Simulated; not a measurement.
Values are calculated unless marked as measured or tabulated.
Neutral barium, configuration [Xe] 5d2 (not the ground configuration). Level of theory: Dirac Kohn-Sham, BP86, spin-unpolarised, spherical densities, finite nucleus; open shells fill j = l - 1/2 first; Fermi nuclear charge, rms radius 4.8378 fm (a radial shooting solver on a logarithmic mesh with Libxc functionals).

X-ray form factor f0, the Fourier transform of the density (f0(0) = 56):

sin(theta)/lambda (1/angstrom)  f0 (electrons)
0.05                                    54.531
0.1                                     51.488
0.15                                    48.032
0.2                                     44.572
0.25                                    41.370
0.3                                     38.531
0.4                                     33.828
0.5                                     29.979
0.6                                     26.674
0.8                                     21.553
1                                       18.224
1.25                                    15.455
1.5                                     13.166
2                                        9.218

The run behind this took 0.19 s of wall time on one thread of Arm Neoverse N1. The host was shared, so the time is rough.
